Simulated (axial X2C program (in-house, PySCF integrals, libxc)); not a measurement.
Levels of AcH⁻ by electron attachment to AcH (EOM-EA-CCSD)

Computed with an axial X2C code built on PySCF integrals: two-component X2C with atomic mean-field Coulomb and Gaunt terms, Gaussian nuclei, basis Ac dyall-cv3z, H dyall-av3z with contracted cores.

R = 2.231 Å (1.045 times 2.135 Å, the PBE0 minimum at charge 0 for the lowest determinant).

Levels of AcH⁻ obtained by attaching an electron to AcH:

```tsv
Ω	binding energy (eV)	above lowest (cm⁻¹)	attached spinor	one-particle weight
1/2	0.263	0	60% Ac pπ, 15% Ac dπ, 14% Ac pσ	0.92
3/2	0.085	1431	53% Ac dδ, 29% Ac pπ, 16% Ac dπ	0.89
3/2	0.002	2104	68% Ac pπ, 20% Ac dδ, 11% Ac dπ	0.91
1/2	-0.026	2328	54% Ac pσ, 20% Ac pπ, 20% Ac dσ	0.94
5/2	-0.113	3029	99% Ac dδ	0.87
1/2	-0.346	4908	69% Ac dπ, 18% Ac pπ, 9% H pπ	0.91
3/2	-0.439	5655	65% Ac dπ, 21% Ac pπ, 8% H pπ	0.91
1/2	-1.060	10665	44% Ac sσ, 43% H sσ, 8% Ac pσ	0.96
1/2	-1.372	13181	62% Ac pσ, 14% Ac pπ, 11% Ac dσ	0.95
```

Problem. Take the first Ω = 1/2 and Ω = 3/2 rows of π character: how far apart are they, and which lies lower?

Solution. E(3/2) − E(1/2) = 2104 − 0 = 2104 cm⁻¹ at EOM-EA-CCSD: regular, Ω = 1/2 lower. Splittings at this level can be off by ten to twenty per cent.

Negative binding energies belong to unbound states, resonances or levels that the basis set holds; within some tenths of an eV of zero the sign is not settled.

This point took 32 s on 1 thread of Arm Neoverse N1, on a shared host.

Reference electrons by ω block (each with its −ω partner): 1/2: 26, 3/2: 13, 5/2: 5, 7/2: 1. 12 electrons of AcH correlated (inner shells frozen), 92 natural virtual spinors (a truncated set); levels can be off by some tenths of an eV. Roots sought by Ω: (1/2: 5, 3/2: 4, 5/2: 2, 7/2: 1); rows need 60 % one-particle weight and stop where some Ω has no more roots. Missing are any skipped roots, higher Ω and states of a further excitation; these come out far too high here and may in truth be low or lowest. T1 of the reference 0.025 (Lee–Taylor). Number of frozen shells: Ac 5 s, 4 p, 3 d, 1 f; H none. Large amplitudes in the reference (orbital relaxation or multireference character) lower the reliability.
